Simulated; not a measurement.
Relaxation of [SiH2(Me)2]+ (intended: bonds 6 C–H, 2 C–Si, 2 H–Si; all coordinates scaled by 0.88). Method: PBE/def2-TZVP, unrestricted as run.

Input:
```yaml
crystal:
  periodic: [false, false, false]
  atoms:
    - { symbol: Si, position_ang: [0.045, -0.5102, -0.4382] }
    - { symbol: C, position_ang: [1.2932, 0.5229, -0.0295] }
    - { symbol: C, position_ang: [-1.3319, -0.0833, 0.4069] }
    - { symbol: H, position_ang: [0.3748, -1.7251, -0.1422] }
    - { symbol: H, position_ang: [-0.1847, -0.4297, -1.7081] }
    - { symbol: H, position_ang: [1.0801, 1.431, -0.2403] }
    - { symbol: H, position_ang: [2.0934, 0.2984, -0.5012] }
    - { symbol: H, position_ang: [1.4895, 0.483, 0.9055] }
    - { symbol: H, position_ang: [-2.0614, -0.6612, 0.1895] }
    - { symbol: H, position_ang: [-1.6036, 0.8111, 0.2058] }
    - { symbol: H, position_ang: [-1.1943, -0.1368, 1.3517] }
basis:
  gaussian: { orbitals: def2-TZVP }
hamiltonian:
  xc: pbe
total_charge: 1
magnetization:
  spin_polarized: true
  initial_magnetization: 1
relax:
  f_tol: 0.004
  max_steps: 150
  escape_saddle: false
```

Output:

```
[...]
mean field: 0.57 GiB planned
mean field -10066.30055990 eV, -369.9297223927 hartree, gradient 2.9e-5 eV, S^2 0.753481; 0 other end points of the search recorded, 0 dependent functions left out
the calculation of the forces begins
reference -10066.30060309 eV, -369.9297239800 hartree; 17, 16 occupied and 130, 131 virtual orbitals, 964 factors
relax step   8: F+E_penalty+E_count = -10066.30055990 eV  Δ(F+E_penalty+E_count) = -3.481e-2 eV  max|allowed force component| = 1.832e-1 eV/Å  Δτ_max = 0.0404 Å  (33 SCF iters, accepted)
these checks for a lower state are left out or cut short: starts, cluster_reference, orbital_swaps, neighbouring_geometries, increment
integrals: 0.06 GiB planned
964 factors; their error is unknown
mean field: 0.57 GiB planned
mean field -10066.31428504 eV, -369.9302267822 hartree, gradient 3.3e-5 eV, S^2 0.753345; 0 other end points of the search recorded, 0 dependent functions left out
the calculation of the forces begins
reference -10066.31432827 eV, -369.9302283712 hartree; 17, 16 occupied and 130, 131 virtual orbitals, 964 factors
relax step   9: F+E_penalty+E_count = -10066.31428504 eV  Δ(F+E_penalty+E_count) = -1.373e-2 eV  max|allowed force component| = 1.129e-1 eV/Å  Δτ_max = 0.0866 Å  (31 SCF iters, accepted)
these checks for a lower state are left out or cut short: starts, cluster_reference, orbital_swaps, neighbouring_geometries, increment
integrals: 0.06 GiB planned
964 factors; their error is unknown
mean field: 0.57 GiB planned
mean field -10066.31849384 eV, -369.9303814527 hartree, gradient 1.4e-5 eV, S^2 0.753284; 0 other end points of the search recorded, 0 dependent functions left out
the calculation of the forces begins
reference -10066.31853693 eV, -369.9303830364 hartree; 17, 16 occupied and 130, 131 virtual orbitals, 964 factors
relax step  10: F+E_penalty+E_count = -10066.31849384 eV  Δ(F+E_penalty+E_count) = -4.209e-3 eV  max|allowed force component| = 3.929e-2 eV/Å  Δτ_max = 0.0278 Å  (31 SCF iters, accepted)
these checks for a lower state are left out or cut short: starts, cluster_reference, orbital_swaps, neighbouring_geometries, increment
integrals: 0.06 GiB planned
964 factors; their error is unknown
mean field: 0.57 GiB planned
mean field -10066.31891227 eV, -369.9303968297 hartree, gradient 1.2e-5 eV, S^2 0.753263; 0 other end points of the search recorded, 0 dependent functions left out
the calculation of the forces begins
reference -10066.31895534 eV, -369.9303984126 hartree; 17, 16 occupied and 130, 131 virtual orbitals, 964 factors
relax step  11: F+E_penalty+E_count = -10066.31891227 eV  Δ(F+E_penalty+E_count) = -4.184e-4 eV  max|allowed force component| = 5.848e-2 eV/Å  Δτ_max = 0.0256 Å  (31 SCF iters, accepted)
these checks for a lower state are left out or cut short: starts, cluster_reference, orbital_swaps, neighbouring_geometries, increment
integrals: 0.06 GiB planned
964 factors; their error is unknown
mean field: 0.58 GiB planned
mean field evaluation 128: about -10066.3193 eV, gradient 1.5e-4 eV
mean field -10066.31925522 eV, -369.9304094332 hartree, gradient 9.6e-6 eV, S^2 0.753267; 0 other end points of the search recorded, 0 dependent functions left out
the calculation of the forces begins
reference -10066.31929831 eV, -369.9304110166 hartree; 17, 16 occupied and 130, 131 virtual orbitals, 964 factors
relax step  12: F+E_penalty+E_count = -10066.31925522 eV  Δ(F+E_penalty+E_count) = -3.430e-4 eV  max|allowed force component| = 6.864e-3 eV/Å  Δτ_max = 0.0163 Å  (31 SCF iters, accepted)
these checks for a lower state are left out or cut short: starts, cluster_reference, orbital_swaps, neighbouring_geometries, increment
integrals: 0.06 GiB planned
964 factors; their error is unknown
mean field: 0.57 GiB planned
mean field -10066.31837342 eV, -369.9303770275 hartree, gradient 9.3e-6 eV, S^2 0.753251; 0 other end points of the search recorded, 0 dependent functions left out
the calculation of the forces begins
reference -10066.31841648 eV, -369.9303786100 hartree; 17, 16 occupied and 130, 131 virtual orbitals, 964 factors
relax step  13: F+E_penalty+E_count = -10066.31837342 eV  Δ(F+E_penalty+E_count) = +8.818e-4 eV  max|allowed force component| = 7.421e-2 eV/Å  Δτ_max = 0.0166 Å  (32 SCF iters, rejected (line search))
these checks for a lower state are left out or cut short: starts, cluster_reference, orbital_swaps, neighbouring_geometries, increment
integrals: 0.06 GiB planned
964 factors; their error is unknown
mean field: 0.58 GiB planned
mean field -10066.31932965 eV, -369.9304121685 hartree, gradient 9.4e-6 eV, S^2 0.753265; 0 other end points of the search recorded, 0 dependent functions left out
the calculation of the forces begins
reference -10066.31937273 eV, -369.9304137517 hartree; 17, 16 occupied and 130, 131 virtual orbitals, 964 factors
relax step  14: F+E_penalty+E_count = -10066.31932965 eV  Δ(F+E_penalty+E_count) = -7.443e-5 eV  max|allowed force component| = 2.031e-3 eV/Å  Δτ_max = 0.0083 Å  (33 SCF iters, accepted)
these checks for a lower state are left out or cut short: starts, cluster_reference, orbital_swaps, neighbouring_geometries, increment
integrals: 0.06 GiB planned
964 factors; their error is unknown
mean field: 0.58 GiB planned
mean field -10066.31939834 eV, -369.9304146926 hartree, gradient 9.4e-6 eV, S^2 0.753265; 0 other end points of the search recorded, 0 dependent functions left out
the calculation of the forces begins
reference -10066.31944142 eV, -369.9304162757 hartree; 17, 16 occupied and 130, 131 virtual orbitals, 964 factors
relax step  15: F+E_penalty+E_count = -10066.31939834 eV  Δ(F+E_penalty+E_count) = -6.868e-5 eV  max|allowed force component| = 9.182e-3 eV/Å  Δτ_max = 0.0197 Å  (31 SCF iters, accepted)
these checks for a lower state are left out or cut short: starts, cluster_reference, orbital_swaps, neighbouring_geometries, increment
integrals: 0.06 GiB planned
964 factors; their error is unknown
mean field: 0.58 GiB planned
mean field -10066.31941022 eV, -369.9304151291 hartree, gradient 2.0e-5 eV, S^2 0.753266; 0 other end points of the search recorded, 0 dependent functions left out
the calculation of the forces begins
reference -10066.31945329 eV, -369.9304167122 hartree; 17, 16 occupied and 130, 131 virtual orbitals, 964 factors
relax step  16: F+E_penalty+E_count = -10066.31941022 eV  Δ(F+E_penalty+E_count) = -1.188e-5 eV  max|allowed force component| = 4.789e-3 eV/Å  Δτ_max = 0.0052 Å  (24 SCF iters, accepted)
these checks for a lower state are left out or cut short: starts, cluster_reference, orbital_swaps, neighbouring_geometries, increment
integrals: 0.06 GiB planned
964 factors; their error is unknown
mean field: 0.58 GiB planned
mean field evaluation 160: about -10066.3194 eV, gradient 6.5e-2 eV
mean field -10066.31941228 eV, -369.9304152049 hartree, gradient 1.4e-5 eV, S^2 0.753268; 0 other end points of the search recorded, 0 dependent functions left out
the calculation of the forces begins
reference -10066.31945536 eV, -369.9304167880 hartree; 17, 16 occupied and 130, 131 virtual orbitals, 964 factors
relax step  17: F+E_penalty+E_count = -10066.31941228 eV  Δ(F+E_penalty+E_count) = -2.063e-6 eV  max|allowed force component| = 7.173e-4 eV/Å  Δτ_max = 0.0021 Å  (25 SCF iters, accepted)
integrals: 0.06 GiB planned
964 factors; their error is unknown
mean field: 0.58 GiB planned
mean field evaluation 192: about -10063.6924 eV, gradient 2.2e-1 eV
mean field -10066.31941228 eV, -369.9304152049 hartree, gradient 1.5e-5 eV, S^2 0.753268; 2 other end points of the search recorded, 0 dependent functions left out
the calculation of the forces begins
reference -10066.31945536 eV, -369.9304167880 hartree; 17, 16 occupied and 130, 131 virtual orbitals, 964 factors
Total energy: -10066.31945536 eV, -369.9304167880 hartree
Atom 0 at     0.060506    -0.686336    -0.589392 Å, force     0.000458    -0.000713    -0.000717 eV/Å
Atom 1 at     1.336745     0.647931     0.066382 Å, force     0.000578     0.000301     0.000169 eV/Å
Atom 2 at    -1.396126     0.024866     0.511366 Å, force     0.000080    -0.000237    -0.000374 eV/Å
Atom 3 at     0.440629    -2.058252    -0.176966 Å, force    -0.000184    -0.000155     0.000685 eV/Å
Atom 4 at    -0.213082    -0.519113    -2.036433 Å, force    -0.000473     0.000544    -0.000140 eV/Å
Atom 5 at     1.060662     1.662426    -0.233926 Å, force     0.000027     0.000010    -0.000013 eV/Å
Atom 6 at     2.137709     0.209747    -0.577928 Å, force    -0.000263     0.000138     0.000123 eV/Å
Atom 7 at     1.541575     0.530051     1.133976 Å, force     0.000010     0.000068     0.000052 eV/Å
Atom 8 at    -2.089700    -0.754140     0.110392 Å, force    -0.000132     0.000167     0.000272 eV/Å
Atom 9 at    -1.679855     1.037590     0.212210 Å, force    -0.000061    -0.000009    -0.000016 eV/Å
Atom 10 at    -1.198963    -0.094672     1.580218 Å, force    -0.000040    -0.000114    -0.000039 eV/Å
Dipole moment:    -0.007832     0.088242     0.075792 e Å
```

Vibrations at the relaxed geometry, end of the output:

```
Atom 3 at     0.440629    -2.058252    -0.176966 Å, force    -0.000183    -0.000155     0.000685 eV/Å
Atom 4 at    -0.213082    -0.519113    -2.036433 Å, force    -0.000474     0.000544    -0.000140 eV/Å
Atom 5 at     1.060661     1.662426    -0.233926 Å, force     0.000028     0.000010    -0.000012 eV/Å
Atom 6 at     2.137709     0.209747    -0.577928 Å, force    -0.000266     0.000140     0.000125 eV/Å
Atom 7 at     1.541575     0.530051     1.133976 Å, force     0.000010     0.000068     0.000053 eV/Å
Atom 8 at    -2.089700    -0.754140     0.110392 Å, force    -0.000131     0.000167     0.000272 eV/Å
Atom 9 at    -1.679855     1.037590     0.212210 Å, force    -0.000061    -0.000009    -0.000017 eV/Å
Atom 10 at    -1.198963    -0.094672     1.580218 Å, force    -0.000040    -0.000113    -0.000040 eV/Å
Dipole moment:    -0.007832     0.088241     0.075792 e Å
Vibrations: 108.48 157.65 199.19 215.42 453.22 499.21 534.47 546.86 672.49 754.36 758.61 766.24 912.44 1033.58 1168.96 1248.25 1255.01 1384.05 1400.20 2232.63 2263.96 2844.70 2857.99 3079.79 3083.47 3155.70 3157.62 cm⁻¹, zero-point energy 2.277871 eV
```

Outcome: the intended bonds are there; minimum. <S²> = 0.75. Bonds are judged by distance (1.2 times the sum of covalent radii, 1.32 for bridging hydrogen, 1.5 where pieces are held stiffly; atoms across a flat four-ring of two O, N, S or halogen bridges, and doubly bridged s-block atoms, are not joined).
